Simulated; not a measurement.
Pr2+, configuration [Kr] 4d10 4f3 5s2 5p5.75 5d0.25 (fractional occupations, a model configuration). Method: Dirac Kohn-Sham, PBE, spin-unpolarised, spherical densities, point nucleus; open shells fill j = l - 1/2 first; computed with a radial shooting solver on a logarithmic mesh with Libxc functionals.

Radial electron density D(r) = 4 pi r^2 rho(r):

r (bohr)  D(r) (e/bohr)
0.001142          3.756
0.001524          6.037
0.002048          9.679
0.002754          15.19
0.003703          23.17
0.004938          33.68
0.006639          47.04
0.008927          61.44
0.012             73.58
0.01601           79.20
0.02152           76.68
0.02893           70.50
0.03859           71.84
0.05189           86.81
0.06976           101.4
0.09379           94.08
0.1251            76.84
0.1682            81.06
0.2261            87.01
0.304             56.97
0.4055            33.09
0.5451            38.25
0.7329            31.44
0.9854            15.31
1.314             9.364
1.767             6.203
2.376             2.396
3.169            0.5075
4.26            0.06135
5.727          0.005186
7.7           0.0002269

D(r) has 4 maxima, at r = 0.0169, 0.0744, 0.209, 0.581 bohr, and minima at 0.0326, 0.138, 0.422 bohr, inside which lie 2.02, 11.18, 29.04 electrons.

Time and hardware: the run behind this took 0.23 s of wall time on one thread (processor not recorded).
